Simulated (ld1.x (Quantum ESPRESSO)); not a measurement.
# Plane-wave convergence, TM semilocal potential for Np (Z = 93)

- Element: Np
- Generator: ld1.x (Quantum ESPRESSO) 7.5
- Type: norm-conserving Troullier–Martins (semilocal form)
- Functional: PBE
- Relativity: scalar-relativistic
- Frozen core: [Xe] 4f14 5d10
- Valence charge: 15
- Reference configuration: 5f4 6s2 6p6 6d1.5 7s1.5 7p0
- Partial waves: 6s (bound): rc 1.95 bohr; 6d (bound): rc 2.25 bohr; 5f (bound): rc 1.10 bohr; 6p (bound): rc 3.15 bohr
- Local potential: the p channel
- Core correction: a·sin(br)/r model core inside 1.15 bohr

Occupied shells without a wave of their own: 7s. They enter only through the test configuration that unscreens the potential, and ld1.x also counts them in the model core charge.

The pseudo-atom Hamiltonian at the reference potential is diagonalised in spherical Bessel functions j_l(qr) that vanish at 20 bohr, with q² up to the cutoff. All-electron valence levels (Ry): 6s -3.6385, 7s -0.3041, 6d -0.1489, 5f -0.2828, 6p -1.7333, 7p -0.0791.

How do the lowest levels (Ry) of each channel move with the cutoff, and are there ghosts?

```csv
cutoff (Ry),s #1,s #2,s #3,d #1,d #2,f #1,p #1,p #2,p #3,Σ f·Δε (mRy)
8,-3.3741,-0.3050,-0.0042,-0.1443,0.0480,0.0871,-1.7188,-0.0849,0.0523,2146.5
15,-3.5845,-0.3230,-0.0065,-0.1482,0.0477,0.0871,-1.7331,-0.0904,0.0503,1607.2
30,-3.6244,-0.3335,-0.0080,-0.1489,0.0476,0.0869,-1.7333,-0.0905,0.0503,1508.7
45,-3.6374,-0.3346,-0.0082,-0.1489,0.0476,0.0851,-1.7333,-0.0905,0.0503,1473.9
70,-3.6383,-0.3349,-0.0082,-0.1489,0.0476,-0.1212,-1.7333,-0.0905,0.0503,646.3
100,-3.6385,-0.3349,-0.0082,-0.1489,0.0476,-0.2514,-1.7333,-0.0905,0.0503,125.0
160,-3.6385,-0.3349,-0.0082,-0.1489,0.0476,-0.2823,-1.7333,-0.0905,0.0503,1.6
230,-3.6385,-0.3349,-0.0082,-0.1489,0.0476,-0.2827,-1.7333,-0.0905,0.0503,0.2
400,-3.6385,-0.3349,-0.0082,-0.1489,0.0476,-0.2827,-1.7333,-0.0905,0.0503,0.0
```

Result: no extra level below or beside the all-electron valence levels (s, d, f, p tested); the semilocal form is local in each channel, so this says nothing of the separable form that plane-wave codes build from it; 10 mRy is reached at 160 Ry and 1 mRy at 180 Ry.

The potential misses its own reference levels by up to 0.4 eV. ld1.x takes every shell without a wave as core, so the model core holds the 7s electrons as well and exchange and correlation see them twice. This cancels in the reference configuration, but the file is broken for other ones, and its errors say nothing about a proper core correction. 2 of 7 tests not solved or not reliable.

Cost: the calculation behind this needed 3.2 s of wall time on one thread (processor not recorded).
